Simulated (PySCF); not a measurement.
Species: C4H3BF2O2.
Atom-mapped SMILES: `[O:1]=[C:2]1[CH2:3][C:4](=[O:5])[CH:6]1[B:7]([F:8])[F:9]` (hydrogens: H10, H11 on C3; H12 on C6)

Geometry (GFN2-xTB, Å), atoms numbered from 1 in this order:
```
atom  x, y, z in Å
O1     0.3318   -2.1213   -0.9302
C2     0.4145   -1.0443   -0.4339
C3     1.4378    0.0736   -0.4836
C4     0.6959    0.7105    0.6754
O5     0.9285    1.6035    1.4247
C6    -0.4611   -0.2965    0.5832
B7    -1.7901    0.3046   -0.0302
F8    -2.9684    0.1473    0.5185
F9    -1.7774    1.0061   -1.1413
H10    1.3929    0.6611   -1.4009
H11    2.4771   -0.2029   -0.3098
H12   -0.6803   -0.8423    1.5019
```

The closed-shell ground state was solved at several levels (PySCF, density fitting, gas phase, non-relativistic).

```csv
level,basis functions,total energy (Eh),HOMO (eV),LUMO (eV),gap (eV),dipole (D)
PBE0/pcSseg-1,168,-528.7020,-7.78,-1.87,5.91,1.06
B3LYP/pcJ-1,273,-529.3204,-7.51,-2.10,5.41,1.06
```

**Question.** What might CAM-B3LYP/def2-SVPD (216 basis functions) give for the same quantities?

**Answer.** Total energy -528.7521 Eh, HOMO -9.32 eV, LUMO -0.85 eV, gap 8.47 eV, dipole 1.05 D.

**Question.** Over all these levels, which gives the widest orbital gap and which the narrowest?

**Answer.** CAM-B3LYP/def2-SVPD (range-separated hybrid) has the widest, 8.47 eV, and B3LYP/pcJ-1 (global hybrid, 20 % exact exchange) the narrowest, 5.41 eV. Functional and basis both differ between the two, so the spread mixes both effects.

**Question.** How far do the dipole and the HOMO energy spread over the levels?

**Answer.** The dipole runs from 1.05 to 1.06 D (mean 1.06 D) and the HOMO from -9.32 to -7.51 eV.

One conformer stands for the species.

Wall time of the runs with 12 atoms in the input: PBE0/pcSseg-1 NMR shielding, 23 s; TDDFT CAM-B3LYP/def2-SVPD, 63 s; B3LYP/pcJ-1 indirect spin-spin coupling, 71 s. They ran on one thread of Arm Neoverse V1. The times give a sense of scale, and aren't a controlled comparison. The hosts were shared, so the times are rough.
